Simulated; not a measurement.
Reactions of ClGe$_{2}$H$_{5}$ (`[Cl][GeH2][GeH3]`).

Isolated molecules relaxed with PBE0-D4/def2-TZVP; ΔE leaves out vibrations. CBS: MP2 limit from def2 TZ/QZ plus the TZ coupled-cluster correction, frozen cores. This one scheme is used for every species, atoms too. DFT in def2-TZVPP. Open shells (•) are unrestricted, without spin–orbit coupling. Elements past krypton have def2 core potentials. For Br, Ge, Te outer-core shells are correlated without core-valence functions, so the limit isn't a true one: a few kJ/mol of doubt a bond, and 10 to 20 or more in all where bonds break to atoms. Scalar relativity is left out up to krypton. Each species was taken in one conformer, which may not be the lowest.

```tsv
reaction	r2SCAN-D4 (kJ/mol)
`[Cl][GeH2][GeH3]` + `F[Si](F)(S)Cl` → `F[Si](F)(Cl)[S][GeH2][Cl]` + GeH₄	-24
`[Cl][GeH2][GeH3]` + `CN[BH][AlH2]` → `C[NH][GeH2][Cl]` + `[AlH2][BH][GeH3]`	166
`[Cl][GeH2][GeH3]` + `[SiH3][SiH2]Cl` → `[SiH3][GeH2][Cl]` + `Cl[SiH2][GeH3]`	-1
`[Cl][GeH2][GeH3]` + `CNBF` → `CN[BH][GeH3]` + `[F][GeH2][Cl]`	109
`[Cl][GeH2][GeH3]` + `N[SiH](F)Cl` → `F[SiH](Cl)[NH][GeH2][Cl]` + GeH₄	12
`[Cl][GeH2][GeH3]` → `[Cl][GeH][GeH3]`• + H•	343
`[Cl][GeH2][GeH3]` + `CCCCBr` → `[GeH3][CH2]CBr` + `C[CH2][GeH2][Cl]`	22
`[Cl][GeH2][GeH3]` + `[GeH3][TeH]` → `[GeH3][Te][GeH3]` + `[Cl][GeH3]`	-35
`[Cl][GeH2][GeH3]` + `N[SiH](S)Cl` → `[Cl][GeH]([Cl])[GeH3]` + `N[SiH2]S`	38
`[Cl][GeH2][GeH3]` + `[GeH3][GeH2][GeH2][GeH2][GeH3]` → `[GeH3][GeH2][GeH2][GeH2][GeH2][GeH3]` + `[Cl][GeH3]`	-6
```

Problem. Give the CCSD(T)/CBS values in the same order. (Best estimate.)

Solution. The program gave: -22, 160, -1, 106, 8, 366, 16, -39, 38, -9 kJ/mol.

Largest T1 diagnostic: 0.014, for `CN[BH][AlH2]`.

Wall-clock times of runs on species here (5 to 20 atoms): PBE0-D4/def2-TZVPP single point (27 runs), 0.7 to 7 s each on 2 to 11 threads, plus one NVIDIA H100 GPU for 5 of the runs; PBE0-D4/def2-TZVP vibrational analysis (21 runs), 14 s to 3.4 min each on 2 to 4 threads, plus one NVIDIA H100 GPU for one of the runs. They ran on various AMD EPYC, Arm Neoverse and Intel Xeon processors (where recorded). Some hosts and some GPUs were shared, and the program was a development build.
